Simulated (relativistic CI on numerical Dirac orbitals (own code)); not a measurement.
Sensitivity of the levels of Cm XXXVII to α and to the nuclear radius

These numbers are calculated, not measured: Dirac-Coulomb-Breit CI, separate exchange-only KLI orbitals for each configuration, derivatives by finite differences, unscaled Slater integrals, QED left out (own radial code, finite nucleus).

Configurations in the expansion (outside the closed core [Kr] 4d10): 4f14, 4f13 5s, 4f12 5s2, 4f13 5p, 4f12 5s 5p, 4f13 5d, 4f12 5p2, 4f12 5s 5d. Levels of other configurations are missing.

With x = (α/α₀)² − 1 an excitation energy changes as ω = ω₀ + qx; K = 2q/ω₀ is the relative enhancement. Terms are leading LS components, so labels can repeat. The field-shift factor is F = δν/δ⟨r²⟩ for the transition from the lowest level.

Lowest level 4f14 1S_0.

| Level | ω₀ (cm⁻¹) | q (cm⁻¹) | K | F (GHz/fm²) |
| --- | --- | --- | --- | --- |
| 4f13 5s 3F°_4 | 1663910 | -1.803e+06 | -2.17 | 6000 |
| 4f13 5s 1F°_3 | 1671785 | -1.799e+06 | -2.15 | 5990 |
| 4f13 5s 3F°_2 | 1784650 | -1.692e+06 | -1.9 | 6020 |
| 4f13 5s 3F°_3 | 1790808 | -1.69e+06 | -1.89 | 6010 |
| 4f13 5p 3D_3 | 2297185 | -1.641e+06 | -1.43 | 884 |
| 4f13 5p 3G_4 | 2301541 | -1.64e+06 | -1.43 | 883 |
| 4f13 5p 3G_3 | 2417611 | -1.531e+06 | -1.27 | 901 |
| 4f13 5p 3F_2 | 2429220 | -1.525e+06 | -1.26 | 898 |
| 4f13 5p 3G_5 | 3101977 | -467100 | -0.301 | 160 |
| 4f13 5p 1D_2 | 3106626 | -464800 | -0.299 | 161 |
| 4f13 5p 1F_3 | 3117838 | -466900 | -0.299 | 161 |
| 4f13 5p 3F_4 | 3129688 | -465600 | -0.298 | 161 |
| 4f13 5p 3D_1 | 3211238 | -355600 | -0.221 | 176 |

At this charge energies of transitions that change n are usually good to better than 1 %, and those within a shell (Δn = 0) to a few per cent.
